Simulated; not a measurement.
C8H9, charge +1, singlet, geometry from GFN2-xTB (a state made from the parent by changing its charge); the program with PBE/6-31G*.

Input for the program:
Input:
```yaml
crystal:
  periodic: [false, false, false]
  atoms:
    - {symbol: C, position_ang: [2.96630192, -0.18239839, 0.33901640]}
    - {symbol: C, position_ang: [1.49909473, -0.08997287, 0.20555218]}
    - {symbol: C, position_ang: [0.80282385, -0.16414967, -1.04308703]}
    - {symbol: C, position_ang: [-0.56080538, -0.07822038, -1.19432496]}
    - {symbol: C, position_ang: [-1.41522483, 0.09389065, -0.11122668]}
    - {symbol: C, position_ang: [-2.89284472, 0.19129128, -0.19272199]}
    - {symbol: C, position_ang: [-0.79570336, 0.17616973, 1.16783160]}
    - {symbol: C, position_ang: [0.51513597, 0.07047083, 1.08054290]}
    - {symbol: H, position_ang: [3.44044816, -0.34368133, -0.62432646]}
    - {symbol: H, position_ang: [3.22738865, -1.00467227, 1.00501912]}
    - {symbol: H, position_ang: [3.35699440, 0.73691049, 0.77566619]}
    - {symbol: H, position_ang: [1.45174738, -0.29773502, -1.89824231]}
    - {symbol: H, position_ang: [-0.97660257, -0.14730650, -2.18924576]}
    - {symbol: H, position_ang: [-3.24831838, 1.12135221, 0.24874864]}
    - {symbol: H, position_ang: [-3.36535639, -0.63045357, 0.34467698]}
    - {symbol: H, position_ang: [-3.21426591, 0.15506552, -1.23038710]}
    - {symbol: H, position_ang: [-1.38470460, 0.30803328, 2.05859603]}
basis:
  gaussian:
    orbitals: 6-31G*
hamiltonian:
  xc: pbe
total_charge: 1
```

The log (banner, timings and long lists left out):

```
Functional definition: PBE
1704 factors; their error is unknown
mean field evaluation 1: about -8403.5851 eV, gradient 8.5e1 eV
mean field evaluation 2: about -8360.4610 eV, gradient 1.5e2 eV
mean field evaluation 4: about -8421.6147 eV, gradient 1.2e1 eV
mean field evaluation 8: about -8422.0124 eV, gradient 3.2e-1 eV
mean field evaluation 16: about -8421.8734 eV, gradient 1.3e-2 eV
mean field -8421.87336063 eV, -309.4981374523 hartree, gradient 7.0e-5 eV, S^2 0.000000; 1 other end points of the search recorded, 0 dependent functions left out
reference -8421.87338819 eV, -309.4981384653 hartree; 28, 28 occupied and 110, 110 virtual orbitals, 1704 factors
Total energy: -8421.87338819 eV, -309.4981384653 hartree
```
